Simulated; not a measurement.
`BC[SiH2]CC` + `CCBS[SiH3]` → `BC[SiH2]S[SiH3]` + `CCBCC`  (redistribution)

Isolated molecules relaxed with PBE0-D4/def2-TZVP; ΔE leaves out vibrations. CCSD(T)/CBS adds triple-zeta CCSD(T) − MP2 to the extrapolated MP2 energy (def2 sets, frozen cores). Functionals use def2-TZVPP. B3LYP here is the variant with VWN-RPA as its local correlation; programs differ in this. Each species was taken in one conformer, which may not be the lowest.

```json
{"level": "PBE-D4", "ΔE (kJ/mol)": "20.0", "difference from CCSD(T)/CBS": "-0.4"}
{"level": "r2SCAN-D4", "ΔE (kJ/mol)": "19.6", "difference from CCSD(T)/CBS": "-0.8"}
{"level": "PBE0-D4", "ΔE (kJ/mol)": "17.4", "difference from CCSD(T)/CBS": "-3.0"}
{"level": "B3LYP-D4", "ΔE (kJ/mol)": "20.9", "difference from CCSD(T)/CBS": "0.5"}
{"level": "ωB97X-V", "ΔE (kJ/mol)": "19.0", "difference from CCSD(T)/CBS": "-1.4"}
{"level": "ωB97M-V", "ΔE (kJ/mol)": "16.9", "difference from CCSD(T)/CBS": "-3.5"}
{"level": "B2PLYP", "ΔE (kJ/mol)": "25.1", "difference from CCSD(T)/CBS": "4.7"}
{"level": "PBE", "ΔE (kJ/mol)": "23.2", "difference from CCSD(T)/CBS": "2.8"}
{"level": "r2SCAN", "ΔE (kJ/mol)": "20.1", "difference from CCSD(T)/CBS": "-0.3"}
{"level": "SCS-MP2/def2-TZVPP", "ΔE (kJ/mol)": "23.6", "difference from CCSD(T)/CBS": "3.2"}
{"level": "CCSD/def2-TZVPP", "ΔE (kJ/mol)": "23.2", "difference from CCSD(T)/CBS": "2.8"}
{"level": "CCSD(T)/def2-TZVPP", "ΔE (kJ/mol)": "24.0", "difference from CCSD(T)/CBS": "3.6"}
{"level": "HF/def2-QZVPP", "ΔE (kJ/mol)": "22.5", "difference from CCSD(T)/CBS": "2.1"}
{"level": "SCS-MP2/def2-QZVPP", "ΔE (kJ/mol)": "21.6", "difference from CCSD(T)/CBS": "1.2"}
{"level": "MP2/CBS(def2)", "ΔE (kJ/mol)": "18.8", "difference from CCSD(T)/CBS": "-1.6"}
{"level": "CCSD/CBS(def2)", "ΔE (kJ/mol)": "19.6", "difference from CCSD(T)/CBS": "-0.8"}
{"level": "CCSD(T)/CBS", "ΔE (kJ/mol)": "20.4", "difference from CCSD(T)/CBS": "0"}
```

Largest T1 diagnostic among the species: 0.012.

The D4 term adds −5.4 kJ/mol with B3LYP and −2.7 kJ/mol with PBE0; it sums over pairs of atoms, weighted by their polarisabilities, and B3LYP, whose exchange is more repulsive, gets the larger term. From PBE to PBE0 (25 % exact exchange), in def2-TZVPP and without D4, ΔE moves by −3.0 kJ/mol.

CCSD(T)/CBS has its own doubt, a few kJ/mol and more with outer-core shells, so smaller differences from it don't rank the levels.

Wall times of runs on species here (14 to 16 atoms): PBE-D4/def2-TZVPP single point (4 runs), 3.6 to 16 s each; r2SCAN-D4/def2-TZVPP single point (4 runs), 7 to 15 s each; wB97X-V/def2-TZVPP single point (4 runs), 11 to 19 s each; wB97M-V/def2-TZVPP single point (4 runs), 17 to 31 s each; PBE0-D4/def2-TZVP relaxation (4 runs), 47 s to 7 min each; CCSD(T)/def2-TZVPP single point (4 runs), 15 to 21 min each. They ran on 4 threads of AMD EPYC or Arm Neoverse V1. The hosts were shared, and the program was a development build.
